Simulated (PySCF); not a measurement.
C2H10AsGa (SMILES [AsH3].[CH3][GaH][CH3]), singlet, at the geometry of the source list; PySCF with CASSCF(6,6)/STO-3G.

The PySCF input:
```python
from pyscf import gto, scf, mcscf
import numpy

mol = gto.M(
    atom='''
Ga   -0.571700   -0.227100    0.842100
H    -1.526700   -1.483400    0.671300
C     1.220700   -0.515600    1.744400
H     1.189800   -1.320100    2.484700
H     1.549400    0.396100    2.255300
H     1.993300   -0.776300    1.012400
C    -1.343800    1.599400    0.420900
H    -1.989300    1.971300    1.224000
H    -1.942600    1.588900   -0.496900
H    -0.542600    2.335800    0.288800
As    0.296800   -0.779200   -1.997100
H     1.448300   -1.644200   -2.398400
H     0.751500    0.258200   -2.981900
H    -0.533100   -1.403900   -3.069700
''',
    basis='sto-3g',
    charge=0,
    spin=0,
    verbose=4,
)

mf = scf.RHF(mol)
mf.kernel()
mc = mcscf.CASSCF(mf, 6, 6)
mc.fix_spin_(ss=0.0)
mc.kernel()
occ = numpy.linalg.eigvalsh(mc.fcisolver.make_rdm1(mc.ci, mc.ncas, mc.nelecas))[::-1]
ss = mc.fcisolver.spin_square(mc.ci, mc.ncas, mc.nelecas)[0]
print('natural occupations', occ.round(4), ' <S^2>', round(ss, 4))
```

It wrote (shortened):

```
PySCF version 2.14.0

[INPUT] verbose = 4
[INPUT] num. atoms = 14
[INPUT] num. electrons = 86
[INPUT] charge = 0
[INPUT] spin (= nelec alpha-beta = 2S) = 0
[INPUT] symmetry False subgroup None
[INPUT] Mole.unit = angstrom
[INPUT] Symbol           X                Y                Z      unit          X                Y                Z       unit  Magmom
[...]
nuclear repulsion = 497.314412084808
number of shells = 32
number of NR pGTOs = 168
number of NR cGTOs = 56
basis = sto-3g
ecp = {}

******** <class 'pyscf.scf.hf.RHF'> ********
method = RHF
initial guess = minao
damping factor = 0
level_shift factor = 0
DIIS = <class 'pyscf.scf.diis.CDIIS'>
diis_start_cycle = 1
diis_space = 8
diis_damp = 0
SCF conv_tol = 1e-09
SCF conv_tol_grad = None
SCF max_cycles = 50
direct_scf = True
direct_scf_tol = 1e-13
Set gradient conv threshold to 3.16228e-05
Initial guess from minao.
init E= -4184.93552873662
[...]
cycle= 1 E= -4190.56889515551  delta_E= -5.63  |g|= 0.659  |ddm|= 3.91
[...]
cycle= 2 E= -4190.77754542907  delta_E= -0.209  |g|= 0.0914  |ddm|= 1.43
[...]
cycle= 3 E= -4190.78118296939  delta_E= -0.00364  |g|= 0.0225  |ddm|= 0.173
[...]
cycle= 4 E= -4190.78165176916  delta_E= -0.000469  |g|= 0.00826  |ddm|= 0.075
[...]
cycle= 5 E= -4190.78176125869  delta_E= -0.000109  |g|= 0.00636  |ddm|= 0.0284
[...]
cycle= 6 E= -4190.78192477574  delta_E= -0.000164  |g|= 0.00409  |ddm|= 0.0571
[...]
cycle= 7 E= -4190.78202943154  delta_E= -0.000105  |g|= 0.00166  |ddm|= 0.0767
[...]
cycle= 8 E= -4190.78203674508  delta_E= -7.31e-06  |g|= 0.000908  |ddm|= 0.0166
[...]
cycle= 9 E= -4190.78203798503  delta_E= -1.24e-06  |g|= 0.000325  |ddm|= 0.00652
[...]
cycle= 10 E= -4190.7820382133  delta_E= -2.28e-07  |g|= 7.59e-05  |ddm|= 0.0036
[...]
cycle= 11 E= -4190.78203822352  delta_E= -1.02e-08  |g|= 4.01e-05  |ddm|= 0.000433
[...]
cycle= 12 E= -4190.78203822733  delta_E= -3.81e-09  |g|= 3.12e-05  |ddm|= 0.000205
[...]
cycle= 13 E= -4190.78203823149  delta_E= -4.15e-09  |g|= 2.25e-05  |ddm|= 0.000281
[...]
cycle= 14 E= -4190.78203823511  delta_E= -3.62e-09  |g|= 1.13e-05  |ddm|= 0.000397
[...]
cycle= 15 E= -4190.78203823602  delta_E= -9.14e-10  |g|= 3.12e-06  |ddm|= 0.000266
[...]
Extra cycle  E= -4190.78203823605  delta_E= -2.18e-11  |g|= 2.27e-06  |ddm|= 1.03e-05
converged SCF energy = -4190.78203823605

******** <class 'pyscf.mcscf.mc1step.CASSCF'> ********
CAS (3e+3e, 6o), ncore = 40, nvir = 10
max_cycle_macro = 50
max_cycle_micro = 4
conv_tol = 1e-07
conv_tol_grad = None
[...]
CASCI E = -4190.78269557880  S^2 = 0.0000000
[...]
macro iter  40 ( 21 JK    4 micro), CASSCF E = -4190.83951297545  dE = -8.47157389e-06  S^2 = 0.0000000
               |grad[o]|=0.00611  |grad[c]|=0.0207  |ddm|=0.00893  |maxRot[o]|=0.0315
macro iter  41 ( 21 JK    4 micro), CASSCF E = -4190.83952498346  dE = -1.20080067e-05  S^2 = 0.0000000
               |grad[o]|=0.00615  |grad[c]|=0.0205  |ddm|=0.00931  |maxRot[o]|=0.0387
macro iter  42 ( 21 JK    4 micro), CASSCF E = -4190.83953330650  dE = -8.32303886e-06  S^2 = 0.0000000
               |grad[o]|=0.00617  |grad[c]|=0.0208  |ddm|=0.00893  |maxRot[o]|=0.0315
macro iter  43 ( 21 JK    4 micro), CASSCF E = -4190.83954582206  dE = -1.25155675e-05  S^2 = 0.0000000
               |grad[o]|=0.00621  |grad[c]|=0.0206  |ddm|=0.00924  |maxRot[o]|=0.0384
macro iter  44 ( 21 JK    4 micro), CASSCF E = -4190.83955319908  dE = -7.37701794e-06  S^2 = 0.0000000
               |grad[o]|=0.00623  |grad[c]|=0.0209  |ddm|=0.00893  |maxRot[o]|=0.032
macro iter  45 ( 21 JK    4 micro), CASSCF E = -4190.83956575291  dE = -1.25538299e-05  S^2 = 0.0000000
               |grad[o]|=0.00627  |grad[c]|=0.0208  |ddm|=0.00918  |maxRot[o]|=0.0368
macro iter  46 ( 21 JK    4 micro), CASSCF E = -4190.83957331162  dE = -7.55870406e-06  S^2 = 0.0000000
               |grad[o]|=0.00629  |grad[c]|=0.021  |ddm|=0.00885  |maxRot[o]|=0.033
macro iter  47 ( 21 JK    4 micro), CASSCF E = -4190.83958719847  dE = -1.38868500e-05  S^2 = 0.0000000
               |grad[o]|=0.00632  |grad[c]|=0.0209  |ddm|=0.00909  |maxRot[o]|=0.0356
macro iter  48 ( 21 JK    4 micro), CASSCF E = -4190.83959439554  dE = -7.19707896e-06  S^2 = 0.0000000
               |grad[o]|=0.00634  |grad[c]|=0.0211  |ddm|=0.00881  |maxRot[o]|=0.0328
macro iter  49 ( 21 JK    4 micro), CASSCF E = -4190.83960913565  dE = -1.47401006e-05  S^2 = 0.0000000
               |grad[o]|=0.00638  |grad[c]|=0.021  |ddm|=0.00901  |maxRot[o]|=0.0349
macro iter  50 ( 21 JK    4 micro), CASSCF E = -4190.83961673473  dE = -7.59908016e-06  S^2 = 0.0000000
               |grad[o]|=0.0064  |grad[c]|=0.0212  |ddm|=0.00877  |maxRot[o]|=0.0329
1-step CASSCF not converged,  50 macro (1005 JK 195 micro) steps
CASSCF canonicalization
Density matrix diagonal elements [1.98478717 1.20988665 1.91430563 0.86414781 0.01356915 0.0133036 ]
CASSCF energy = -4190.83961673473
CASCI E = -4190.83961673473  E(CI) = -16.5646570257259  S^2 = 0.0000000
natural occupations [1.9977e+00 1.9962e+00 1.2931e+00 7.0690e-01 4.2000e-03 1.9000e-03]  <S^2> 0.0
```

Convergence was not reached.
